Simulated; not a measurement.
MnH(CO)5 (C₅HMnO₅). Total charge 0; singlet. Geometry PBE-D4/def2-SVP.

```xyz
12

Mn   -0.0444    0.0069   -0.0049
H    -1.5923    0.2494   -0.1760
C     1.7562   -0.2750    0.1940
O     2.8942   -0.4532    0.3197
C    -0.5220   -1.7313   -0.3418
O    -0.8742   -2.8108   -0.5584
C    -0.0348    1.8185    0.2803
O    -0.0820    2.9606    0.4529
C    -0.5167   -0.2358    1.7505
O    -0.8651   -0.3796    2.8433
C    -0.0358    0.3223   -1.8115
O    -0.0831    0.5280   -2.9481
```

LC-ωPBE has ω = 0.4 bohr⁻¹. The restricted singlet is unstable towards broken spin symmetry in Hartree–Fock (as tested in another run); at PBE-D4/def2-SVP, PBE-D4/def2-TZVP, r2SCAN-D4/def2-TZVP, PBE0-D4/def2-SVP and others this wasn't settled.

(1) Estimate the orbital energies around the gap (eV) with PBE-D4/def2-SVP, PBE-D4/def2-TZVP, r2SCAN-D4/def2-TZVP, PBE0-D4/def2-SVP, LC-ωPBE/def2-TZVP.

## Answers

(1) 
```
orbital  PBE-D4/def2-SVP  PBE-D4/def2-TZVP  r2SCAN-D4/def2-TZVP  PBE0-D4/def2-SVP  LC-ωPBE/def2-TZVP
 HOMO−5           -10.24            -10.44               -10.92            -12.04             -15.05
 HOMO−4           -10.24            -10.44               -10.92            -12.04             -15.05
 HOMO−3            -7.87             -8.08                -8.37             -9.02             -11.74
 HOMO−2            -6.99             -7.20                -7.43             -8.23             -10.70
 HOMO−1            -6.53             -6.76                -6.99             -7.86             -10.39
   HOMO            -6.53             -6.76                -6.99             -7.86             -10.39
   LUMO            -2.16             -2.36                -2.19             -1.17               1.11
 LUMO+1            -2.16             -2.36                -2.19             -1.17               1.11
 LUMO+2            -1.91             -2.11                -1.93             -0.90               1.29
 LUMO+3            -1.88             -2.02                -1.92             -0.87               1.57
 LUMO+4            -1.79             -2.00                -1.79             -0.72               1.70
 LUMO+5            -1.42             -1.63                -1.50             -0.46               1.97
```

Wall-clock times with 12 atoms in the input: PBE-D4/def2-SVP single point, 1.4 s; PBE0-D4/def2-SVP single point, 2.2 s; PBE-D4/def2-TZVP single point, 2.9 s; LC-wPBE/def2-TZVP single point, 4.5 s; r2SCAN-D4/def2-TZVP single point, 6 s. They ran on 4 threads of Intel Xeon 6975P-C. Launch command: `dft run in.yaml --threads 4 --pin off --events-out ev --progress --plain --max-ram 9574MiB`. Each time covers all that its run computed. The hosts were shared, and the program was a development build.
